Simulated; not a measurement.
Task: The mean radii <r> (bohr) of the occupied orbitals of an atom or ion are listed with their occupations. Method: scalar-relativistic Kohn-Sham, PBE, spin-polarised, spherical densities, finite nucleus; Fermi nuclear charge, rms radius of each element as measured or else 0.836 A^(1/3) + 0.57 fm; computed with a radial shooting solver on a logarithmic mesh with Libxc functionals.

| orbital | occ. | <r> |
|---|---|---|
| 1s down | 1 | 0.01410 |
| 1s up | 1 | 0.01410 |
| 2s up | 1 | 0.05924 |
| 2s down | 1 | 0.05924 |
| 2p up | 3 | 0.05487 |
| 2p down | 3 | 0.05487 |
| 3s up | 1 | 0.1528 |
| 3s down | 1 | 0.1528 |
| 3p up | 3 | 0.1565 |
| 3p down | 3 | 0.1565 |
| 3d up | 5 | 0.1422 |
| 3d down | 5 | 0.1422 |
| 4s up | 1 | 0.3318 |
| 4s down | 1 | 0.3318 |
| 4p up | 3 | 0.3565 |
| 4p down | 3 | 0.3565 |
| 4d up | 5 | 0.3707 |
| 4d down | 5 | 0.3707 |
| 4f up | 7 | 0.3702 |
| 4f down | 7 | 0.3702 |
| 5s up | 1 | 0.6976 |
| 5s down | 1 | 0.6976 |
| 5p up | 3 | 0.7848 |
| 5p down | 3 | 0.7848 |
| 5d up | 5 | 0.9286 |
| 5d down | 5 | 0.9284 |
| 6s up | 1 | 1.534 |
| 6s down | 1 | 1.529 |
| 6p up | 3 | 1.865 |
| 6p down | 3 | 1.858 |
| 7s up | 1 | 3.695 |
| 7s down | 1 | 3.741 |
| 6d up | 1 | 2.838 |

Name the element and its charge. Open shells, if any, are filled with parallel spins first.

Result: Z = 90, thorium, charge +1: Th+ in [Rn] 6d1 7s2. The 1s radius gives Z: for a bare nucleus <r> = (2 gamma + 1)/(2Z) with gamma = sqrt(1 - (Z/c)^2), 0.01393 bohr for Z = 90, and screening makes it slightly larger (0.01410 here). The occupations add up to 89, and the charge is Z minus that.

The run behind this took 0.34 s of wall time on one thread (processor not recorded).
